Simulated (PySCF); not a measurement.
Unrelated species, one level of theory. Computed, not measured: TDDFT PBE0/def2-SVPD, vertical, gas phase, core orbitals frozen in the response (PySCF 2.14.0, density-fitted response routines). Geometries: GFN2-xTB; one conformer of each isolated species. Triplets are in the Tamm–Dancoff approximation.

Question: Rank by computed lowest triplet energy, lowest first.
A. `O=Cc1ccc(S)cc1`
B. `C[C@@H]1CC(F)=CS1`
C. `C[C@@H](F)[C@H]1O[C@@H]1C`
D. `C=CC[C@]1(F)CS1`
E. `C/C=C(/CF)OC`
F. `O=C([SiH3])CCF`
G. `CO[C@@]1(F)C[SiH2]1`

Answer: F (2.71 eV), A (3.13 eV), B (3.63 eV), E (3.94 eV), D (4.40 eV), G (4.65 eV), C (7.62 eV).

```csv
SMILES,T1 (eV),gap (eV),HOMO (eV),f (S1),α (au),S1 mainly
O=C([SiH3])CCF,2.71,5.55,-6.98,0.001,67.8,H→L (98%)
O=Cc1ccc(S)cc1,3.13,4.89,-6.90,0.000,111.5,H-1→L (95%)
C[C@@H]1CC(F)=CS1,3.63,6.07,-5.90,0.001,76.5,H→L (73%)
C/C=C(/CF)OC,3.94,6.72,-6.54,0.126,69.6,H→L (60%)
C=CC[C@]1(F)CS1,4.40,6.53,-6.94,0.002,79.3,H→L (80%)
CO[C@@]1(F)C[SiH2]1,4.65,6.84,-7.00,0.111,69.9,H→L (90%)
C[C@@H](F)[C@H]1O[C@@H]1C,7.62,9.00,-8.09,0.009,64.1,H→L (89%)
```

H and L stand for HOMO and LUMO.

- `O=C([SiH3])CCF`: S1 has the pattern of n→π* at C=O.
- `O=Cc1ccc(S)cc1`: Löwdin shares by element: HOMO sulfur 41%, carbon 33% or more (atoms not listed hold the other 26%); LUMO carbon 45% or more, oxygen 18% (atoms not listed hold the other 37%).
- `C[C@@H]1CC(F)=CS1`: Löwdin shares by element: HOMO sulfur 47%, carbon 33% or more, fluorine 6%; LUMO sulfur 43%, carbon 38% or more (atoms not listed hold the other 18%).
- `C/C=C(/CF)OC`: Löwdin shares by element: HOMO carbon 57% or more, oxygen 25% (atoms not listed hold the other 18%); LUMO carbon 58% or more, fluorine 8% (atoms not listed hold the other 33%).
- `C=CC[C@]1(F)CS1`: Löwdin shares by element: HOMO sulfur 72%, carbon 15% or more; LUMO carbon 38% or more, sulfur 33% (atoms not listed hold the other 28%).
- `CO[C@@]1(F)C[SiH2]1`: Löwdin shares by element: HOMO carbon 42% or more, silicon 23%, fluorine 11% (atoms not listed hold the other 23%); LUMO silicon 43%, hydrogen 22% or more, carbon 13% or more (atoms not listed hold the other 21%).
- `C[C@@H](F)[C@H]1O[C@@H]1C`: Löwdin shares by element: HOMO oxygen 60%, carbon 21% or more (atoms not listed hold the other 18%); LUMO carbon 44% or more (atoms not listed hold the other 56%).

Time and hardware: 7 timed runs behind this (TDDFT PBE0/def2-SVPD; inputs of 13 to 16 atoms) took 34 s to 3.4 min of wall time each (median 69 s), on one thread of various Arm Neoverse and Intel Xeon processors (where recorded). Some hosts were shared with other jobs.
